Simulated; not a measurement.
`[Li-]1[O]C=CC=[O+]1` + H₂S → `[Li][SH]` + `O=C/C=C\O` at 400 K and 1 bar (ligand exchange at a Li–O bond).

Isolated molecules relaxed with PBE0-D4/def2-TZVP; ΔE leaves out vibrations. CCSD(T)/CBS adds triple-zeta CCSD(T) − MP2 to the extrapolated MP2 energy (def2 sets, frozen cores). This one scheme is used for every species. For Li outer-core shells are correlated without core-valence functions, which leaves a few kJ/mol of doubt a bond. One conformer a species, not always the lowest.

| species | CCSD(T)/CBS energy (Eh) | H − E (kJ/mol) | S (J/(mol·K)) |
| --- | --- | --- | --- |
| `[Li-]1[O]C=CC=[O+]1` | -273.87736 | 179.9 | 328.9 |
| H₂S | -398.97279 | 53.4 | 215.9 |
| `[Li][SH]` | -405.91799 | 37.9 | 252.2 |
| `O=C/C=C\O` | -266.88308 | 200.8 | 313.0 |

H − E and S are ideal-gas, rigid-rotor, harmonic terms from PBE0-D4/def2-TZVP, for one conformer and one mirror image of each species. 1 Eh = 2625.50 kJ/mol, R = 8.31446 J/(mol·K).

By hand: ΔE, ΔH, ΔS and ΔG.

ΔE = (-405.91799) + (-266.88308) − (-273.87736) − (-398.97279) = 0.04908 Eh = 128.9 kJ/mol. Δ(H − E) = 37.9 + 200.8 − 179.9 − 53.4 = 5.4, so ΔH = 134.3 kJ/mol. ΔS = 252.2 + 313.0 − 328.9 − 215.9 = 20.4 J/(mol·K). ΔG = 134.3 − 400 × (20.4)/1000 = 126.1 kJ/mol.

By hand: the equilibrium constant, and the temperature at which ΔG would vanish if ΔH and ΔS stayed fixed.

log₁₀ K = −ΔG/(RT ln 10) = -16.5. ΔG = 0 at ΔH/ΔS = 6583 K, far beyond where these terms or the molecules hold.

ΔH outweighs TΔS. A doubt of 5 kJ/mol in ΔE shifts log₁₀ K by 0.7 here. Other conformers and mirror images would add mixing entropy, several J/(mol·K) or more a flexible species. These are equilibria of isolated gas molecules and say nothing of rates. Largest T1 diagnostic: 0.018 (customary marks: 0.02 for closed shells, 0.045 for open ones).

Wall times of runs on species here (3 to 9 atoms): PBE0-D4/def2-TZVP relaxation (4 runs), 0.6 to 27 s each; PBE0-D4/def2-TZVP vibrational analysis (4 runs), 2.9 s to 3.9 min each. They ran on 2 threads of AMD EPYC 7R13 (where recorded). Some hosts were shared, and the program was a development build.
